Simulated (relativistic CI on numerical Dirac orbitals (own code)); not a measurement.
# Inner-shell lines of Ac⁷⁷⁺

Calculated at this level of theory: Dirac-Coulomb-Breit CI, separate exchange-only KLI orbitals for each configuration, model QED (radiative potential, 1s self-energy scaled to tabulated hydrogen-like ionisation energies), valence Slater integrals scaled by 0.9 (own radial code, finite nucleus).

CI space (outside the closed core 2s2 2p6): 1s²3s², 1s3s²3p, 1s3s²4p, 1s3s3p4p, 1s²3s3p, 1s3s3p². Levels of other configurations are missing.

The table holds the strongest lines. The upper levels have an inner-shell vacancy. Auger decay, open to those above the ionisation limit, is not computed, and radiative decays to configurations outside the model are missing too. Absolute energies can be off by a few tenths of a per cent, and at this charge the scaling can make term splittings too narrow, so close lines can change order. LS names give the leading component, which can be well under half, for lower levels too. Brackets number the levels in order of energy.

```tsv
E (eV)	Upper	Lower	A (s⁻¹)	gA (s⁻¹)
103395.2	1s3s3p² ⁵P1 [8]	1s²3s3p ³P°1 [3]	4.96e+15	1.49e+16
103410.0	1s3s3p² ⁵P2 [12]	1s²3s3p ³P°2 [4]	3.05e+15	1.53e+16
103413.9	1s3s3p² ³D2 [15]	1s²3s3p ¹P°1 [5]	2.54e+15	1.27e+16
103418.6	1s3s²3p ³P°1 [6]	1s²3s² ¹S0 [1]	5.24e+15	1.57e+16
103422.8	1s3s3p² ³D3 [13]	1s²3s3p ³P°2 [4]	5.06e+15	3.54e+16
103430.3	1s3s3p² ¹P1 [17]	1s²3s3p ¹P°1 [5]	4.97e+15	1.49e+16
103435.8	1s3s3p² ³P1 [14]	1s²3s3p ³P°2 [4]	4.49e+15	1.35e+16
103454.8	1s3s3p² ¹D2 [18]	1s²3s3p ¹P°1 [5]	2.66e+15	1.33e+16
104320.0	1s3s3p² ³P1 [14]	1s²3s3p ³P°1 [3]	3.12e+15	9.36e+15
104339.7	1s3s3p² ³P1 [14]	1s²3s3p ³P°0 [2]	7.63e+15	2.29e+16
104342.8	1s3s3p² ³D2 [15]	1s²3s3p ³P°1 [3]	7.97e+15	3.98e+16
104350.8	1s3s3p² ⁵P3 [20]	1s²3s3p ³P°2 [4]	2.90e+15	2.03e+16
104356.7	1s3s3p² ³P0 [16]	1s²3s3p ³P°1 [3]	1.05e+16	1.05e+16
104359.2	1s3s3p² ¹P1 [17]	1s²3s3p ³P°1 [3]	5.77e+15	1.73e+16
104372.0	1s3s²3p ¹P°1 [11]	1s²3s² ¹S0 [1]	1.08e+16	3.24e+16
104378.9	1s3s3p² ¹P1 [17]	1s²3s3p ³P°0 [2]	2.88e+15	8.65e+15
104380.3	1s3s3p² ¹P1 [23]	1s²3s3p ¹P°1 [5]	1.38e+16	4.13e+16
104383.7	1s3s3p² ¹D2 [18]	1s²3s3p ³P°1 [3]	2.45e+15	1.23e+16
104387.8	1s3s3p² ³P2 [21]	1s²3s3p ³P°2 [4]	1.44e+16	7.18e+16
104393.7	1s3s3p² ³P2 [24]	1s²3s3p ¹P°1 [5]	3.24e+15	1.62e+16
104405.7	1s3s3p² ³S1 [22]	1s²3s3p ³P°2 [4]	6.77e+15	2.03e+16
108418.8	1s3s3p4p ³D2 [29]	1s²3s3p ³P°1 [3]	1.94e+15	9.69e+15
108468.1	1s3s3p4p ³D3 [44]	1s²3s3p ³P°2 [4]	1.95e+15	1.36e+16
108810.9	1s3s3p4p ³D2 [39]	1s²3s3p ³P°1 [3]	2.22e+15	1.11e+16
108814.0	1s3s3p4p ³D1 [40]	1s²3s3p ³P°1 [3]	3.27e+15	9.82e+15
108827.4	1s3s3p4p ³P1 [38]	1s²3s3p ³P°0 [2]	3.58e+15	1.07e+16
108846.6	1s3s3p4p ³P2 [53]	1s²3s3p ³P°2 [4]	2.26e+15	1.13e+16
108851.2	1s3s3p4p ⁵P3 [54]	1s²3s3p ³P°2 [4]	2.05e+15	1.43e+16
108857.5	1s3s3p4p ³P1 [55]	1s²3s3p ³P°2 [4]	4.12e+15	1.24e+16
108860.9	1s3s3p4p ³D2 [60]	1s²3s3p ¹P°1 [5]	2.03e+15	1.02e+16
108863.6	1s3s²4p ¹P°1 [35]	1s²3s² ¹S0 [1]	4.37e+15	1.31e+16
108866.1	1s3s3p4p ³D2 [43]	1s²3s3p ³P°1 [3]	2.18e+15	1.09e+16
108874.5	1s3s3p4p ³D3 [56]	1s²3s3p ³P°2 [4]	1.57e+15	1.10e+16
108878.4	1s3s3p4p ¹P1 [63]	1s²3s3p ¹P°1 [5]	3.33e+15	9.98e+15
108881.3	1s3s3p4p ³P2 [58]	1s²3s3p ³P°2 [4]	1.74e+15	8.71e+15
```

Time and hardware: the run behind this took 0.29 s of wall time on one thread (processor not recorded).
